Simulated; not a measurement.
Computed with an electronic-structure code.

A structure relaxed at PBE0-D4/def2-TZVP, charge 0, multiplicity 1:

Cartesian coordinates in Å:
```
C -1.9180 0.0342 -1.3979
N -1.0944 -0.6224 -0.4188
C -1.7174 -1.5714 0.4641
C 0.0964 -0.0396 -0.0446
C 0.6302 1.0480 -0.7546
C 1.8427 1.6064 -0.3909
C 2.5629 1.1191 0.6888
C 2.0364 0.0564 1.4066
C 0.8255 -0.5147 1.0575
H -1.3900 0.1411 -2.3498
H -2.2469 1.0345 -1.0799
H -2.8034 -0.5725 -1.5830
H -2.6326 -1.9396 0.0027
H -1.9748 -1.1409 1.4431
H -1.0682 -2.4345 0.6371
H 0.0966 1.4641 -1.5979
H 2.2252 2.4439 -0.9641
H 3.5100 1.5630 0.9695
H 2.5730 -0.3386 2.2625
H 0.4466 -1.3363 1.6496
```

Q: Give its formula and SMILES.

A: C8H11N, `CN(C)c1ccccc1`.

Q: Point group (tolerance 0.08 Å, 0.16 Å for H)?

A: Cs.

Q: Summarise the bond lengths by kind.

A: 3 × C–N 1.378 to 1.438 Å; 11 × C–H 1.081 to 1.100 Å; 6 × C–C 1.384 to 1.404 Å.

Wall-clock time of a run on this molecule (20 atoms): PBE0-D4/def2-TZVP relaxation, 30 s. It ran on one NVIDIA H100 GPU, with 2 threads of AMD EPYC 7R13. The host and GPU were shared with other jobs. The program was a development build.
